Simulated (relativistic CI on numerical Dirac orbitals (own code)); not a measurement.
## Energy levels of Og⁴¹⁺

Computed by Dirac-Coulomb-Breit CI, KLI orbitals optimised for each configuration, a model potential for QED, unscaled Slater integrals (own radial code, finite nucleus).

Configurations in the expansion (outside the closed core [Kr] 4d10): 4f¹⁴5s²5p⁶5d⁹, 4f¹⁴5s²5p⁶5d⁸5f, 4f¹⁴5s²5p⁵5d¹⁰, 4f¹⁴5s²5p⁶5d⁸6s, 4f¹⁴5s²5p⁶5d⁸5g, 4f¹⁴5s²5p⁵5d⁹5f, 4f¹⁴5s5p⁶5d¹⁰, 4f¹⁴5s²5p⁶5d⁷5f6s, 4f¹⁴5s²5p⁶5d⁸6p, 4f¹⁴5s²5p⁵5d⁹5g, 4f¹⁴5s5p⁶5d⁹5f, 4f¹⁴5s²5p⁶5d⁷6s6p, 4f¹⁴5s²5p⁶5d⁷5f5g, 4f¹⁴5s²5p⁵5d⁹6s, 4f¹⁴5s²5p⁶5d⁸6f, 4f¹⁴5s²5p⁶5d⁸7p, 4f¹³5s²5p⁶5d¹⁰, 4f¹⁴5p⁶5d¹⁰5f, 4f¹⁴5p⁶5d¹⁰6p, 4f¹⁴5s²5p⁶5d⁷6s², 4f¹⁴5s²5p⁶5d⁶5f6s², 4f¹⁴5s²5p⁶5d⁶5g6s², 4f¹⁴5s²5p⁵5d⁷5f6s², 4f¹⁴5p⁶5d¹⁰6s, 4f¹⁴5p⁵5d¹⁰5f6s, 4f¹⁴5p⁶5d¹⁰5g, 4f¹⁴5p⁵5d¹⁰5f5g, 4f¹⁴5p⁶5d⁹6s², 4f¹⁴5p⁶5d⁸5f6s², 4f¹⁴5p⁵5d¹⁰6s², 4f¹⁴5p⁶5d⁸5g6s², 4f¹⁴5p⁵5d⁹5f6s². Double excitations out of closed p, d and f shells are left out; levels of such configurations are missing from the list, as are those of other unlisted configurations, and high levels can miss mixing partners.

The lowest level is 4f¹⁴5s²5p⁶5d⁹ ²D5/2, with 100 % of that term; Hund's rules for 4f¹⁴5s²5p⁶5d⁹ give ²D with J = 5/2, in agreement.

```csv
No.,Configuration,Term,J,E (cm⁻¹),%,Next component (%),Landé g
1,4f¹⁴5s²5p⁶5d⁹,²D,5/2,0,100,,1.195
2,4f¹⁴5s²5p⁶5d⁹,²D,3/2,420758,100,,0.794
3,5d⁸(3F)5f,⁴D°,5/2,1809766,27,27 ²F°,1.147
4,5d⁸(3F)5f,⁴P°,3/2,1817022,34,19 ⁴D°,1.473
5,5d⁸(3F)5f,⁴F°,7/2,1825586,40,18 ²G°,1.156
6,5d⁸(3F)5f,²I°,13/2,1842927,44,32 ⁴I°,1.068
7,5d⁸(3F)5f,⁴G°,9/2,1848100,34,21 ²H°,1.106
8,5d⁸(1D)5f,²F°,5/2,1849957,38,19 ⁴F°,1.092
9,5d⁸(3F)5f,⁴H°,11/2,1858217,37,28 ²H°,1.097
10,5d⁸(1D)5f,²G°,7/2,1872938,34,23 ⁴F°,1.068
11,5d⁸(1D)5f,²D°,3/2,1874557,46,24 ⁴D°,0.923
12,5d⁸(1D)5f,²H°,9/2,1889239,37,25 ²G°,1.029
13,5d⁸(1D)5f,²P°,1/2,1892732,49,47 ⁴D°,0.409
14,4f¹⁴5s²5p⁵5d¹⁰,²P°,3/2,1922845,51,25 4f¹⁴5s²5p⁶5d⁸5f ²P°,1.227
15,5d⁸(3F)5f,⁴I°,15/2,1937306,82,17 ²K°,1.173
16,5d⁸(3F)5f,²P°,1/2,1940007,47,30 ²S°,1.300
17,5d⁸(1S)5f,²F°,5/2,1942165,52,22 ⁴G°,0.902
18,5d⁸(3F)5f,²G°,9/2,1943149,53,31 ⁴F°,1.157
19,5d⁸(3F)5f,⁴H°,13/2,1952136,68,29 ²I°,1.175
20,5d⁸(3F)5f,²F°,7/2,1965831,49,23 ⁴D°,1.146
21,5d⁸(1D)5f,²H°,11/2,1970859,47,45 ⁴G°,1.158
22,5d⁸(1D)5f,²G°,9/2,1996855,46,37 ⁴F°,1.157
23,5d⁸(3F)5f,⁴G°,11/2,2012664,50,40 ²H°,1.163
24,5d⁸(1D)5f,²D°,5/2,2013899,47,27 ²F°,1.112
25,5d⁸(1D)5f,²P°,3/2,2027976,37,35 ²D°,1.150
26,5d⁸(1S)5f,²F°,7/2,2063036,52,21 ⁴D°,1.149
27,4f¹⁴5s²5p⁵5d¹⁰,²P°,3/2,2068547,24,21 4f¹⁴5s²5p⁶5d⁸5f ²D°,1.350
28,5d⁸(1G)5f,²F°,5/2,2077743,27,20 ⁴F°,1.135
29,4f¹⁴5s²5p⁶5d⁸5f,²G°,7/2,2079415,25,23 ⁴G°,1.089
30,5d⁸(3P)5f,⁴F°,3/2,2214737,75,13 ²D°,0.552
31,5d⁸(3F)5f,⁴D°,1/2,2234471,43,32 ⁴P°,1.249
32,5d⁸(3P)5f,⁴F°,5/2,2239104,36,34 ⁴G°,0.864
33,5d⁸(3F)5f,⁴I°,11/2,2251828,62,24 ²I°,0.969
34,5d⁸(3F)5f,⁴D°,3/2,2252545,33,29 ²P°,1.032
35,5d⁸(3F)5f,⁴H°,9/2,2255126,47,30 ²G°,1.002
36,5d⁸(3F)5f,⁴H°,7/2,2258502,35,27 ⁴G°,0.905
37,5d⁸(1G)5f,²K°,13/2,2271127,77,14 ²I°,0.964
38,5d⁸(3P)5f,²G°,9/2,2278758,31,26 ²H°,0.989
39,5d⁸(1G)5f,²D°,5/2,2282777,34,29 ²F°,1.046
40,5d⁸(3P)5f,⁴D°,1/2,2291514,59,20 ²P°,0.637
41,5d⁸(1G)5f,²F°,7/2,2295176,44,27 ²G°,1.064
42,5d⁸(3P)5f,⁴D°,3/2,2314272,51,20 ²D°,0.989
43,5d⁸(3F)6s,⁴F,9/2,2315118,84,16 ²G,1.294
44,5d⁸(3P)5f,⁴G°,5/2,2321114,33,25 ²D°,1.011
45,5d⁸(1G)5f,²I°,11/2,2328241,68,20 ²H°,0.977
```

Energies count from the lowest computed level; ° marks odd parity. Percentages are summed over parent terms; the parents shown are those of the largest component, closed shells are left out there.

The mean weight of the leading LS term, summed over parents, in these 45 levels is 49 %, and that of the leading jj configuration (from the same eigenvectors) 94 %, so jj coupling describes them better and the LS labels are nominal.

At this charge energies of transitions that change n are usually good to better than 1 %, and those within a shell (Δn = 0) to a few per cent.

LS names give the leading component of a level, which can be under half, so a name can repeat, a term be missing and a line seem to break the LS rules.

The calculation behind this took 8.7 s (wall time) on one thread of Intel Xeon 6975P-C (Granite Rapids). The host was shared with other jobs.
